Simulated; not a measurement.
System: sum formula MoOCl$_{3}$, charge 0, multiplicity 2. The spin state was set by rule; other spins were not relaxed. 
Structure (B3LYP-D3(BJ)/def2-TZVP minimum search):
SMILES: [O]=[Mo]([Cl])([Cl])[Cl]
```xyz
5

Mo     0.2094    -0.1352    -0.1817
O      1.6866    -0.6764    -0.7115
Cl     0.6596     0.8721     1.7932
Cl    -0.7067     1.5327    -1.4060
Cl    -1.2638    -1.7525     0.3966
```
Charge 0, spin multiplicity 2.

Parts of the frozen-core correlation energy in STO-3G (hartree). Frozen orbitals: 34; correlated occupied orbitals by spin: 17 and 16; virtual: 8 and 9. Open shells are spin-unrestricted. Spin-orbit coupling is left out. Past Kr the def2 sets carry scalar-relativistic core potentials. STO-3G rows are all-electron and non-relativistic. The program attaches cautions to this run: large difference.

| term | value |
|---|---|
| reference (HF) | -5373.83013 |
| MP2 opposite-spin | -0.12288 |
| MP2 same-spin | -0.06042 |
| CCSD correlation | -0.22024 |
| (T) | -0.01798 |
| T1 diagnostic | 0.061 |
| largest doubles amplitude | 0.108 |
| <S^2> of the reference | 1.301 |
